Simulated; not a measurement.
Values are calculated unless marked as measured or tabulated.
Species: Rn III. Configuration: [Hg] 6p4. Code: a radial shooting solver on a logarithmic mesh with Libxc functionals. Model: scalar-relativistic Kohn-Sham, PBEsol, spin-polarised, spherical densities, finite nucleus; open shells are filled with parallel spins first (spin-orbit coupling, left out, can overturn this in heavy ions); Fermi nuclear charge, rms radius 5.6915 fm.

Normalised radial functions P(r) = r R(r), r in bohr:

```
   r/bohr * 5d up, o 6s up, + 6s down (the largest magnitude, 1.1, reaches the edge; | marks zero, & curves that meet)
 0.003046                             * &
 0.004095                             * &
 0.005505                             *  &
 0.007461                             * o+
  0.01003                             * &
  0.01349                             *&
  0.01828                             &*
  0.02457                           & | *
  0.03304                         &   |  *
  0.04478                         &   |    *
   0.0602                           & |      *
  0.08159                             | &       *
   0.1097                             |    &   *
   0.1475                             |   &
   0.1999                        * &  |
   0.2687                *    &       |
   0.3613                 *       &   |
   0.4896                             |*     &
   0.6583                             |          &      *
   0.8851                             |&                         *
      1.2              &              |                      *
    1.613       &                     |             *
    2.186            &                |    *
    2.939                     &       |*
    3.951                           & *
    5.354                             &
    7.199                             &
```

5d up: eigenvalue -66.159 eV, 2 radial nodes at r = 0.171, 0.480 bohr, <r> = 1.08 bohr, 90 % of the charge inside 1.59 bohr. 6s up: eigenvalue -41.153 eV, 5 radial nodes at r = 0.0173, 0.0702, 0.181, 0.402, 0.904 bohr, <r> = 1.81 bohr, 90 % of the charge inside 2.58 bohr. 6s down: eigenvalue -39.849 eV, 5 radial nodes at r = 0.0173, 0.0702, 0.181, 0.402, 0.903 bohr, <r> = 1.80 bohr, 90 % of the charge inside 2.57 bohr.

The calculation behind this took 0.23 s on one thread (processor not recorded).
